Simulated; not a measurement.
Reactions of CH$_{7}$BSiZn, SMILES `C[SiH2][BH][ZnH]`.

Computed with an electronic-structure code on PBE0-D4/def2-TZVP structures; ΔE is electronic, products minus reactants. CCSD(T)/CBS is the MP2 limit (def2-TZVPP, def2-QZVPP) plus CCSD(T) − MP2 in def2-TZVPP, frozen cores. This one scheme is used for every species. Functionals use def2-TZVPP. For Br, Se outer-core shells are correlated without core-valence functions, which leaves a few kJ/mol of doubt a bond. Scalar relativity is left out up to krypton. Each species was taken in one conformer, which may not be the lowest. Close contacts that the SMILES don't draw, and that count in the energies: Cl···B 2.17 Å in `C[SiH2]BCCl`.

| reaction | ωB97M-V (kJ/mol) | r2SCAN-D4 (kJ/mol) | CCSD(T)/CBS(def2) (kJ/mol) |
| --- | --- | --- | --- |
| `C[SiH2][BH][ZnH]` + CH₃OH → `[CH3][ZnH]` + `C[SiH2]BO` | -242 | -242 | -240 |
| `C[SiH2][BH][ZnH]` + `CSSC` → `C[SiH2]SSC` + `C[BH][ZnH]` | -124 | -119 | -119 |
| `C[SiH2][BH][ZnH]` + `C=C[Se][SiH2]O` → `O[SiH2][BH][ZnH]` + `C=C[Se][SiH2]C` | 3 | 4 | 2 |
| `C[SiH2][BH][ZnH]` + `C=C=CCCl` → `C[SiH2]BCCl` + `C=C=[CH][ZnH]` | -77 | -81 | -74 |
| `C[SiH2][BH][ZnH]` + CH₃SH → `S[CH2][ZnH]` + `B[SiH2]C` | 8 | 8 | 6 |
| `C[SiH2][BH][ZnH]` + `B[SiH2]COC` → `B[SiH2]B[SiH2]C` + `CO[CH2][ZnH]` | 5 | -5 | 0 |
| `C[SiH2][BH][ZnH]` + `BS[SiH2]C` → `C[BH][ZnH]` + `BS[SiH2][SiH2]C` | -13 | -15 | -12 |
| `C[SiH2][BH][ZnH]` + `BCCB` → `BB[SiH2]C` + `BC[CH2][ZnH]` | 18 | 13 | 17 |
| `C[SiH2][BH][ZnH]` + `C#C[O][AlH][CH3]` → `C#C[BH][ZnH]` + `[CH3][AlH][O][SiH2]C` | -267 | -264 | -272 |
| `C[SiH2][BH][ZnH]` + HBr → `[ZnH][Br]` + `B[SiH2]C` | -171 | -170 | -174 |

Largest T1 diagnostic: 0.016, for `C#C[BH][ZnH]`.

Wall times of runs on species here (2 to 15 atoms): PBE0-D4/def2-TZVPP single point (29 runs), 0.35 to 9.5 s each on 2 to 4 threads, plus one NVIDIA H100 GPU for 2 of the runs; CCSD(T)/def2-TZVPP single point (19 runs), 0.89 s to 10 min each on 2 to 4 threads, plus one NVIDIA H100 GPU for 2 of the runs. They ran on various AMD EPYC, Arm Neoverse and Intel Xeon processors (where recorded). Some hosts and some GPUs were shared, so the times are rough. The program was a development build.
